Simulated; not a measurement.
**Ligand exchange: Ga(CH3)(NH2)2 + N2H4 → Ga(NH2)3 + CH5N**

Species: Ga(CH3)(NH2)2, singlet; N2H4 (hydrazine) `NN`, singlet; Ga(NH2)3, singlet; CH5N (methylamine) `CN`, singlet. The partners trade CH3 for NH2: Ga–CH3 and N–NH2 bonds give way to Ga–NH2 and N–CH3.

Shapes, held fixed at every level: PBE0-D4/def2-TZVP. Flexible molecules stand in one conformer, not always the lowest. Programs: an electronic-structure code. Electronic energies: no zero-point or thermal term.

```csv
level,kind,ΔE (kJ/mol),less CCSD(T)/def2-TZVPP
HF/def2-TZVPP,Hartree–Fock,-138.2,-8.2
PBE-D4/def2-TZVPP,GGA,-115.8,+14.2
PBE0-D4/def2-TZVPP,global hybrid,-120.5,+9.5
wB97M-V/def2-TZVPP,range-separated hybrid,-122.9,+7.1
wB97X-V/def2-TZVPP,range-separated hybrid,-123.0,+7.0
CCSD(T)/def2-SVP,coupled cluster or CI,-129.2,+0.8
CCSD/def2-TZVPP,coupled cluster or CI,-131.0,-1.0
CCSD(T)/def2-TZVPP,coupled cluster or CI,-130.0,0.0
```

The highest level, CCSD(T)/def2-TZVPP, gives ΔE = -130.0 kJ/mol; the levels span -138.2 to -115.8. The column of differences is taken from that level and isn't an error. No measured value is set beside it here. Relativity is left out for Ga. Outer-core shells of Ga are correlated in most correlated rows, in sets that cover them unevenly.

Cost: 27 timed runs behind this (inputs of 6 to 11 atoms) took 0.35 to 81 s of wall time each (median 3.4 s), on 2 to 4 threads (processor not recorded). Among them: PBE0-D4/def2-TZVPP single point (4 runs, 6 to 11 atoms), 0.75 to 2 s each; PBE0-D4/def2-TZVP vibrational analysis (3 runs, 6 to 10 atoms), 9 to 81 s each. This isn't a like-for-like benchmark. The program was a development build.
